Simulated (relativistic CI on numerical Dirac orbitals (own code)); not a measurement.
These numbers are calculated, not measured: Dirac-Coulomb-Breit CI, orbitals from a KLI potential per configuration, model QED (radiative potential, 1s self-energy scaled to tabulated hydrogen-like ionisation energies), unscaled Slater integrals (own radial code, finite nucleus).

The strongest absorption lines from the ground level of an ion, among the configurations computed and to levels below about 471 eV (vacuum wavelength in Å, gf): 30.401 (0.096), 30.890 (0.73), 31.015 (0.083), 31.410 (0.023), 31.982 (0.0022), 33.017 (0.0001), 33.076 (9.7e-05), 33.845 (0.00014).

Question: Which ion is it?
A. Pa XXXII
B. Bk XXXVIII
C. Pa XXXIV
D. Ra XXIX

Answer: A. Pa XXXII has 60 electrons and the ground level 4d10 4f14 1S_0; the strongest line goes to 4d10 4f13 5d 1P°_1. The pattern of lines fixes the number of electrons, and along that sequence the line energies rise steadily with the charge (about as its square where n changes within one kind of shell, about linearly where n is kept but much faster in heavy ions where fine structure, which grows about as Z⁴, sets the gap, and irregularly where shells cross), which fixes Z. Configurations outside the model, such as inner-shell arrays, can give stronger lines. At this charge energies of transitions that change n are usually good to better than 1 %, and those within a shell (Δn = 0) to a few per cent.

LS names give the leading component of a level, which can be under half, so a name can repeat, a term be missing and a line seem to break the LS rules.

Timing: the run behind this took 1.3 s (wall time) on one thread (processor not recorded).
